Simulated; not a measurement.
The chromium ion Cr4+, configuration [Ar] 3d2 (the NIST ground configuration). Method: scalar-relativistic Kohn-Sham, SCAN, spin-polarised, spherical densities, finite nucleus; open shells are filled with parallel spins first; meta-GGA in the generalised Kohn-Sham scheme; Fermi nuclear charge, rms radius 3.6452 fm; computed with a radial shooting solver on a logarithmic mesh with Libxc functionals.

Unscreened Slater integrals over Kohn-Sham orbitals (hartree). They are taken over the spin-up orbitals.

integral      value
F0(3d,3d)   0.90109
F2(3d,3d)   0.43325
F4(3d,3d)   0.27300
F0(3d,3p)   0.93826
F2(3d,3p)   0.45625
G1(3d,3p)   0.56267
G3(3d,3p)   0.34614
F0(3d,3s)   0.95806
G2(3d,3s)   0.43346
F0(3d,2p)    1.2233
F2(3d,2p)   0.23884
G1(3d,2p)   0.17575
G3(3d,2p)  0.099636
F0(3p,3p)   0.98555
F2(3p,3p)   0.49838
F0(3p,3s)    1.0066
G1(3p,3s)   0.67135
F0(3p,2p)    1.3322
F2(3p,2p)   0.26667
G0(3p,2p)   0.10493
G2(3p,2p)   0.10935
F0(3s,3s)    1.0296
F0(3s,2p)    1.3647
G1(3s,2p)   0.11309
F0(2p,2p)    3.5177
F2(2p,2p)    1.6535

Derived for the open shells (J is the average intra-shell exchange parameter used in DFT+U). 3d: Racah B = F2/49 - 5 F4/441 = 0.005747 hartree, C = 35 F4/441 = 0.02167 hartree, C/B = 3.77, F4/F2 = 0.630, J = (F2 + F4)/14 = 0.05045 hartree.

The calculation behind this took 0.11 s of wall time on one thread (processor not recorded).
